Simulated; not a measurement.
The numbers below are computed, except where a source is named.
Lr I, configuration [Rn] 5f14 7s2 6f1 (not the ground configuration). Level of theory: scalar-relativistic Kohn-Sham, LDA (Slater exchange, Perdew-Wang correlation), spin-unpolarised, spherical densities, point nucleus (a radial shooting solver on a logarithmic mesh with Libxc functionals).

Radial electron density D(r) = 4 pi r^2 rho(r):

| r (bohr) | D(r) (e/bohr) |
|---|---|
| 0.001473 | 63.32 |
| 0.002129 | 89.32 |
| 0.003076 | 118.4 |
| 0.004444 | 143.9 |
| 0.006421 | 155.5 |
| 0.009277 | 147.6 |
| 0.0134 | 133.8 |
| 0.01937 | 147.8 |
| 0.02798 | 194.1 |
| 0.04043 | 205.2 |
| 0.05841 | 168.2 |
| 0.0844 | 191.6 |
| 0.1219 | 189.4 |
| 0.1762 | 134.8 |
| 0.2546 | 154.7 |
| 0.3678 | 82.31 |
| 0.5314 | 57.52 |
| 0.7678 | 44.05 |
| 1.109 | 22.08 |
| 1.603 | 8.891 |
| 2.316 | 2.444 |
| 3.346 | 0.8320 |
| 4.835 | 0.1871 |
| 6.985 | 0.02087 |
| 10.09 | 0.03548 |
| 14.58 | 0.07534 |
| 21.07 | 0.04916 |
| 30.44 | 0.004459 |

D(r) has 6 maxima, at r = 0.00663, 0.0356, 0.101, 0.243, 0.553, 15.9 bohr, and minima at 0.0143, 0.0633, 0.176, 0.491, 7.63 bohr, inside which lie 1.81, 10.69, 30.31, 63.43, 102.02 electrons.

Timing: the run behind this took 0.24 s of wall time on one thread (processor not recorded).
